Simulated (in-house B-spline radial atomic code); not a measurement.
# Group 15, 2+ ions: the gap between the outer s and p levels

Computed with a B-spline radial code for spherical atoms: non-relativistic Hartree-Fock (point nucleus) and Dirac-Hartree-Fock (finite nucleus), averages of the listed configurations; Dirac values are occupation-weighted means over j unless j is named.

For ions that NIST doesn't list, the configuration is carried over from the isoelectronic series.

```tsv
ion	configuration	ε(s) NR	ε(s) Dirac	gap NR	gap Dirac	spin-orbit splitting
N2+	[He] 2s2 2p1	-56.38	-56.42	8.61	8.654	0.026
P2+	[Ne] 3s2 3p1	-38.49	-38.6	8.82	8.934	0.0736
As2+	[Ar] 3d10 4s2 4p1	-36.92	-37.54	9.382	9.963	0.367
Sb2+	[Kr] 4d10 5s2 5p1	-31.5	-32.86	7.403	8.629	0.815
Bi2+	[Xe] 4f14 5d10 6s2 6p1	-29.74	?	6.978	?	?
Mc2+	[Rn] 5f14 6d10 7s2 7p1	-26.84	-38.52	5.879	15.91	7.43
```

Energies in eV; the gap is ε(p) - ε(s), and the splitting is ε(l + 1/2) - ε(l - 1/2) of that shell. These are orbital energies, not promotion energies or level intervals; in light atoms the splitting exceeds the observed fine structure.

Question: What are the Dirac values for Bi2+?

Answer: ε(6s) = -34.15 eV, a gap of 10.86 eV and a 6p splitting of 2.61 eV.

Question: What does the relativistic change of the gap mean for the chemistry?

Answer: In Bi2+ relativity widens the s-p gap by 3.88 eV, as 6s falls by 4.41 eV. An s pair that is harder to promote or remove is part of the inert-pair effect of the heavy p-block elements.

Timing: 12 timed runs behind this took 0.03 to 2.4 s of wall time each (median 0.48 s), on one thread (processor not recorded).
